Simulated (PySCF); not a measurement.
Calculation: PBE-D3(BJ)/def2-TZVP // PBE-D3(BJ)/def2-SVP (PySCF). Isolated molecules, 0 K electronic values unless said otherwise. Excitations are Tamm–Dancoff values on a coarser integration grid. The basis has no diffuse functions, so Rydberg states are missing or too high.

Reference species: [Ga(F)3(N(CH3)3)] (neutral, multiplicity 1).

```
Property              Result
-------------------  -------
dipole moment         6.19 D
T1 excitation (TDA)  6.25 eV
```

Changed species: [Ga(F)3(CH3CN)] (adduct with CH3CN; the reference has adduct with N(CH3)3).

Problem. Give the shifts of the dipole moment and T1 excitation (TDA).

Solution. the dipole moment rises by 3.45 D, to 9.64 D; the T1 excitation (TDA) falls by 0.79 eV, to 5.46 eV.
